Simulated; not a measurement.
Species: V. Configuration: [Ne] 3s2 3p5 3d3 4s2 4f1 (not the ground configuration).

Calculated with a radial shooting solver on a logarithmic mesh with Libxc functionals: Dirac Kohn-Sham, PBE, spin-unpolarised, spherical densities, finite nucleus; open shells are shared between the two j in proportion to 2j + 1; Fermi nuclear charge, rms radius 3.6002 fm.

Energy parts (hartree):
part                       energy
total                  -947.17580
kinetic                 957.38140
electron-nucleus      -2246.00029
Hartree                 386.03060
exchange-correlation    -44.58751

Orbitals (lengths in bohr, moments of r in powers of bohr; <r^-3> diverges for s and p1/2; r(max) is where P^2 peaks):
| orbital | occ. | eigenvalue (hartree) | <r^-3> | <r> | r(max) | <r^2> | small-component weight |
|---|---|---|---|---|---|---|---|
| 1s1/2 | 2 | -197.7335 | - | 0.06643 | 0.04349 | 0.005935 | 6.80e-03 |
| 2s1/2 | 2 | -22.69648 | - | 0.3079 | 0.2555 | 0.1121 | 1.20e-03 |
| 2p1/2 | 2 | -19.22302 | - | 0.2719 | 0.2064 | 0.09123 | 1.18e-03 |
| 2p3/2 | 4 | -18.96157 | 305.3 | 0.2747 | 0.2087 | 0.09296 | 1.17e-03 |
| 3s1/2 | 2 | -3.05563 | - | 0.9368 | 0.8152 | 1.010 | 2.58e-04 |
| 3p1/2 | 1.66667 | -2.10428 | - | 0.9899 | 0.8333 | 1.150 | 2.27e-04 |
| 3p3/2 | 3.33333 | -2.07240 | 37.47 | 0.9977 | 0.8397 | 1.169 | 2.24e-04 |
| 3d3/2 | 1.2 | -0.61140 | 3.140 | 1.227 | 0.8534 | 1.915 | 1.43e-04 |
| 3d5/2 | 1.8 | -0.60841 | 3.102 | 1.230 | 0.8554 | 1.926 | 1.42e-04 |
| 4s1/2 | 2 | -0.40112 | - | 2.845 | 2.470 | 9.206 | 3.71e-05 |
| 4p1/2 | 0 | -0.23327 | - | 3.458 | 2.926 | 13.73 | 2.59e-05 |
| 4p3/2 | 0 | -0.23073 | 3.003 | 3.481 | 2.946 | 13.91 | 2.56e-05 |
| 4d3/2 | 0 | -0.05312 | 0.1098 | 7.180 | 5.299 | 62.52 | 7.92e-06 |
| 4d5/2 | 0 | -0.05302 | 0.1088 | 7.196 | 5.309 | 62.78 | 7.90e-06 |
| 4f5/2 | 0.428571 | -0.01585 | 0.0004193 | 17.12 | 16.45 | 319.4 | 9.00e-07 |
| 4f7/2 | 0.571429 | -0.01585 | 0.0004193 | 17.12 | 16.45 | 319.4 | 9.00e-07 |
| 5s1/2 | 0 | -0.07824 | - | 7.940 | 6.766 | 71.84 | 6.62e-06 |

The highest occupied level is 4f7/2 at -0.431 eV. The configuration is held as typed, so some empty levels lie below it. Summed over all electrons, <r^2> = 352.2 bohr^2, which gives a Langevin (diamagnetic) susceptibility term of -279 x 10^-6 cm^3/mol. The electron density at the nucleus is 9899 e/bohr^3.

Run time: the calculation behind this took 0.12 s of wall time on one thread (processor not recorded).
